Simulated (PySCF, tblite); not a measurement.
Isomers of C5H10SSi. Calculated harmonic vibrations of the isolated species, GFN2-xTB (tblite), most abundant isotopes, no scaling. This tight-binding method is rough: wavenumbers can miss measured ones by several per cent, in bad cases by 10 to 20. Modes of hydrogen on silicon can be 10 to 20 % off. One conformer each.

Electronic energies: PBE0/pcSseg-1 single points on the GFN2-xTB geometries (PySCF, gas phase).

| SMILES | electronic energy, lowest = 0 (kJ/mol) |
| --- | --- |
| C#C[Si](C)(C)SC | 0.0 |
| C=C[Si@@H]1CCSC1 | 8.8 |
| C=CCC(=C)S[SiH3] | 88.7 |
| C=C[SiH2]/C=C\SC | 122.3 |
| C=C[SiH2]SC(=C)C | 50.9 |
| CCC1=CSC[SiH2]1 | 5.6 |

**Question.** How do GFN2-xTB zero-point energies change the relative energies?

**Answer.** 
```tsv
SMILES	ZPE (kJ/mol)	of it from modes above 1550 cm⁻¹	electronic (kJ/mol)	with ZPE, lowest = 0 (kJ/mol)	lowest mode (cm⁻¹)	rings
C#C[Si](C)(C)SC	344.0	197.0	0.0	0.0	45	0
CCC1=CSC[SiH2]1	346.1	180.6	5.6	7.7	37	1
C=C[Si@@H]1CCSC1	348.9	185.5	8.8	13.6	42	1
C=C[SiH2]SC(=C)C	337.3	193.8	50.9	44.2	13	0
C=CCC(=C)S[SiH3]	333.7	190.5	88.7	78.3	21	0
C=C[SiH2]/C=C\SC	332.7	191.8	122.3	111.0	21	0
```

The zero-point energies span 16.2 kJ/mol, from `C=C[SiH2]/C=C\SC` to `C=C[Si@@H]1CCSC1`. The order is unchanged.

**Question.** And how do the electronic energies of GFN2-xTB itself compare?

**Answer.** `C#C[Si](C)(C)SC` 119.8; `CCC1=CSC[SiH2]1` 0.0; `C=C[Si@@H]1CCSC1` 80.6; `C=C[SiH2]SC(=C)C` 51.7; `C=CCC(=C)S[SiH3]` 19.6; `C=C[SiH2]/C=C\SC` 162.3 kJ/mol, lowest = 0. Against the energies above, taken from the same isomer `C#C[Si](C)(C)SC`, the largest difference is 188.9 kJ/mol.

**Question.** What do entropy and thermal enthalpy add at 298.15 K and 1 bar (rigid rotor, harmonic oscillator, one conformer each)?

**Answer.** 
| SMILES | point group | symmetry number | S (J/(mol K)) | H − H(0) (kJ/mol) | ZPE + H − H(0) − TS (kJ/mol) |
| --- | --- | --- | --- | --- | --- |
| C#C[Si](C)(C)SC | C1 | 1 | 454.2 | 34.08 | 242.7 |
| CCC1=CSC[SiH2]1 | C1 | 1 | 392.5 | 26.18 | 255.2 |
| C=C[Si@@H]1CCSC1 | C1 | 1 | 397.3 | 26.37 | 256.8 |

Not tabulated: `C=C[SiH2]SC(=C)C` (lowest mode only 13 cm⁻¹); `C=CCC(=C)S[SiH3]` (lowest mode only 21 cm⁻¹); `C=C[SiH2]/C=C\SC` (lowest mode only 21 cm⁻¹).

Wall-clock times with 17 atoms in the input: PBE0/pcSseg-1 NMR shielding in PySCF (6 runs), 30 to 65 s each. They ran on one thread of Arm Neoverse N1 or Arm Neoverse V1. The times give a sense of scale. The hosts were shared with other jobs.
